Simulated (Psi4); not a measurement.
Input for Psi4:
```
memory 2 GB

molecule {
0 1
  C    -3.01524757    0.45346025   -0.73279695
  O    -1.64393050    0.68022300   -0.90153767
  Si   -0.39106297   -0.24200595   -0.52046657
  Cl   -0.29128463   -1.94175835   -1.58590626
  I     1.46053738    1.27791170   -0.97609989
  I    -0.48332988   -0.76807724    1.88041908
  H    -3.53626163    1.35926121   -1.03852255
  H    -3.24103054    0.23981107    0.31467237
  H    -3.34505621   -0.38486819   -1.34904583
}

set basis def2-svpd

energy('pbe')
print_variables()
```

Q: What is the computed dipole moment (PBE/def2-SVPD run with Psi4)?

A: 1.81 D

Q: Give the number of basis functions at the level PBE/def2-SVPD.

A: 188

Q: Give the nuclear repulsion energy at the level PBE/def2-SVPD.

A: 678.3896 Eh
